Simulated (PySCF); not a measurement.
The 6-electron isoelectronic series, spin-free X2C

All values are computed (PySCF 2.14, energy differences of UHF-based or UKS calculations, no spin-orbit coupling). Each ion has its own even-tempered basis scaled to its charge (18s13p5d5f4g for the first); frozen: nothing. Ionisation energies in eV, correlation energies of the ion in mhartree.

```tsv
ion	configuration	UHF	MP2 (all electrons)	LDA	PBE	PBE0	r2SCAN	E_corr MP2	NIST (with spin-orbit, Breit and QED)
Po⁷⁸⁺	[He] 2s2 2p2 (3P)	23117.3	23117.6	23107.0	23114.4	23115.4	23122.2	-264.0	24860 ± 120 (t)
At⁷⁹⁺	[He] 2s2 2p2 (3P)	23731.1	23731.4	23720.5	23728.1	23729.1	23736.0	-265.5	25580 ± 140 (t)
Rn⁸⁰⁺	[He] 2s2 2p2 (3P)	24354.2	24354.6	24343.5	24351.3	24352.3	24359.3	-267.0	26310 ± 150 (t)
Fr⁸¹⁺	[He] 2s2 2p2 (3P)	24987.0	24987.3	24976.1	24984.0	24985.0	24992.1	-268.6	27060 ± 160 (t)
Ra⁸²⁺	[He] 2s2 2p2 (3P)	25629.4	25629.7	25618.3	25626.3	25627.4	25634.6	-270.3	27830 ± 170 (t)
Ac⁸³⁺	[He] 2s2 2p2 (3P)	26281.5	26281.9	26270.2	26278.4	26279.5	26286.8	-272.1	28610 ± 190 (t)
Th⁸⁴⁺	[He] 2s2 2p2 (3P)	26943.4	26943.8	26932.0	26940.4	26941.4	26948.9	-274.0	29410 ± 200 (t)
Pa⁸⁵⁺	[He] 2s2 2p2 (3P)	27615.2	27615.7	27603.6	27612.2	27613.2	27620.8	-275.9	30230 ± 220 (t)
U⁸⁶⁺	[He] 2s2 2p2 (3P)	28297.1	28297.6	28285.3	28294.0	28295.1	28302.8	-278.0	31060 ± 240 (t)
Np⁸⁷⁺	[He] 2s2 2p2 (3P)	28989.1	28989.6	28977.1	28986.0	28987.0	28994.9	-280.3	31910 ± 250 (t)
```

Each ion has its own basis, so a series isn't perfectly smooth.

NIST values marked (s) are semi-empirical, (t) theoretical. Open shells are high-spin determinants of the terms that Hund's rules give.

Spin-orbit coupling of the open shells is absent from the calculated values and included in NIST's; it grows fast with Z.

At high Z the X2C-1e correlation energies are inflated by the missing two-electron picture change in the 1s pairs.
